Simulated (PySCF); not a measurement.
C10H7N3, SMILES C1=CC2=CC=CC3=NC=NC(=C1)N23. Heavy atoms are numbered as in [CH:1]1=[CH:12][C:11]2=[N:10][CH:9]=[N:8][C:7]3=[CH:6][CH:5]=[CH:4][C:3](=[CH:2]1)[N:13]32. Hydrogens are named by the atom that carries them.

Geometry optimised at PBE0-D3(BJ)/def2-SVP.

Level of theory: PBE/def2-SVP (PySCF).

ESP charges are fitted to the potential on shells at 1.4 to 2.0 van der Waals radii. Atomic charges (e), one atom of each kind:

```json
[
 {"atom": "C1 (CH)", "IAO": "-0.11", "ESP fit": "0.14", "Mulliken": "0.10", "Löwdin": "0.01", "meta-Löwdin": "-0.07"},
 {"atom": "C2 (CH)", "IAO": "-0.21", "ESP fit": "-0.51", "Mulliken": "-0.06", "Löwdin": "-0.08", "meta-Löwdin": "-0.17"},
 {"atom": "C3", "IAO": "0.11", "ESP fit": "0.55", "Mulliken": "0.15", "Löwdin": "0.05", "meta-Löwdin": "0.10"},
 {"atom": "C6 (CH)", "IAO": "-0.22", "ESP fit": "-0.63", "Mulliken": "-0.04", "Löwdin": "-0.08", "meta-Löwdin": "-0.18"},
 {"atom": "C7", "IAO": "0.21", "ESP fit": "0.93", "Mulliken": "0.08", "Löwdin": "0.06", "meta-Löwdin": "0.19"},
 {"atom": "N8", "IAO": "-0.35", "ESP fit": "-0.83", "Mulliken": "-0.12", "Löwdin": "-0.14", "meta-Löwdin": "-0.32"},
 {"atom": "C9 (CH)", "IAO": "0.12", "ESP fit": "0.67", "Mulliken": "0.08", "Löwdin": "0.04", "meta-Löwdin": "0.12"},
 {"atom": "N13", "IAO": "-0.01", "ESP fit": "-0.52", "Mulliken": "-0.15", "Löwdin": "0.11", "meta-Löwdin": "0.02"},
 {"atom": "H on C1", "IAO": "0.16", "ESP fit": "0.12", "Mulliken": "0.00", "Löwdin": "0.04", "meta-Löwdin": "0.12"},
 {"atom": "H on C2", "IAO": "0.15", "ESP fit": "0.19", "Mulliken": "-0.01", "Löwdin": "0.04", "meta-Löwdin": "0.11"},
 {"atom": "H on C6", "IAO": "0.17", "ESP fit": "0.23", "Mulliken": "-0.01", "Löwdin": "0.04", "meta-Löwdin": "0.13"},
 {"atom": "H on C9", "IAO": "0.15", "ESP fit": "0.03", "Mulliken": "0.01", "Löwdin": "0.02", "meta-Löwdin": "0.11"}
]
```

Computed Mayer and Wiberg (Löwdin basis) orders of the bonds:
| bond | Mayer | Wiberg |
|---|---|---|
| C1–C2 | 1.40 | 1.50 |
| C2–C3 | 1.28 | 1.32 |
| C3–C4 | 1.28 | 1.32 |
| C4–C5 | 1.40 | 1.50 |
| C5–C6 | 1.31 | 1.43 |
| C6–C7 | 1.35 | 1.39 |
| C7–N8 | 1.44 | 1.46 |
| N8–C9 | 1.50 | 1.62 |
| C9–N10 | 1.50 | 1.62 |
| N10–C11 | 1.44 | 1.46 |
| C1–C12 | 1.31 | 1.43 |
| C11–C12 | 1.35 | 1.39 |
| C3–N13 | 1.13 | 1.21 |
| C7–N13 | 1.08 | 1.18 |
| C11–N13 | 1.08 | 1.18 |
